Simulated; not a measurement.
Program: an electronic-structure code.

input.yaml

```yaml
crystal:
  lattice:
    - [7.67918, 0.0, 0.0]
    - [0.0, 7.67918, 0.0]
    - [0.0, 0.0, 21.2555]
  atoms:
    - { symbol: H, position: [0.409392, 0.0, 0.0470466] }
    - { symbol: H, position: [0.090608, 0.0, 0.0470466] }
    - { symbol: H, position: [0.909392, 0.0, 0.0470466] }
    - { symbol: H, position: [0.590608, 0.0, 0.0470466] }
    - { symbol: H, position: [0.409392, 0.5, 0.0470466] }
    - { symbol: H, position: [0.090608, 0.5, 0.0470466] }
    - { symbol: H, position: [0.909392, 0.5, 0.0470466] }
    - { symbol: H, position: [0.590608, 0.5, 0.0470466] }
    - { symbol: Si, position: [0.25, 0.0, 0.0877655] }
    - { symbol: Si, position: [0.75, 0.0, 0.0877655] }
    - { symbol: Si, position: [0.25, 0.5, 0.0877655] }
    - { symbol: Si, position: [0.75, 0.5, 0.0877655] }
    - { symbol: Si, position: [0.25, 0.25, 0.1516313] }
    - { symbol: Si, position: [0.75, 0.25, 0.1516313] }
    - { symbol: Si, position: [0.25, 0.75, 0.1516313] }
    - { symbol: Si, position: [0.75, 0.75, 0.1516313] }
    - { symbol: Si, position: [0.0, 0.25, 0.2154972] }
    - { symbol: Si, position: [0.5, 0.25, 0.2154972] }
    - { symbol: Si, position: [0.0, 0.75, 0.2154972] }
    - { symbol: Si, position: [0.5, 0.75, 0.2154972] }
    - { symbol: Si, position: [0.0, 0.0, 0.279363] }
    - { symbol: Si, position: [0.5, 0.0, 0.279363] }
    - { symbol: Si, position: [0.0, 0.5, 0.279363] }
    - { symbol: Si, position: [0.5, 0.5, 0.279363] }
    - { symbol: Si, position: [0.25, 0.0969069, 0.3413469] }
    - { symbol: Si, position: [0.75, 0.0969069, 0.3413469] }
    - { symbol: Si, position: [0.25, 0.4030931, 0.3244102] }
    - { symbol: Si, position: [0.75, 0.4030931, 0.3244102] }
    - { symbol: C, position: [0.0743435, 0.1935481, 0.4986262] }
    - { symbol: O, position: [0.0743435, 0.1935481, 0.5532003] }
basis:
  ecutwfc: 420.0
kpoints:
  mp_grid: { grid: [1, 1, 1] }
hamiltonian:
  xc: pbe
  pseudopotentials: { kind: paw, paw: { folder: soft_1 } }
scf:
  occupations: { method: fermi_dirac, width: 0.02 }
  lower_state_search: "off"
  max_iter: 86
md:
  timestep: -0.5
  n_steps: 25
  ensemble: nve
  initial_velocities: zero
  seed: 38149
  initial_site_velocities:
    - { site: 28, velocity: [0.010995, 0.0, -0.030208] }
    - { site: 29, velocity: [0.010995, 0.0, -0.030208] }
  constraints: [{ sites: [0, 1, 2, 3, 4, 5, 6, 7, 8, 9, 10, 11] }]
```

Launched with:

```bash
$ dft run input.yaml --threads 1 --pin off --max-ram 3072MiB --backend cpu --events-out ev --progress --plain --runs-dir out
```

Problem. What does the program answer?

Solution. The input was rejected before any iteration.

```
Error: invalid value for `md.timestep`: must be finite and > 0; got -0.5 fs
```

Timing: the PBE dynamics run behind this (30 atoms in its input) lasted 0.03 s of wall time on one thread of Arm Neoverse V2. The host was shared, so the time is rough. The program was a development build.
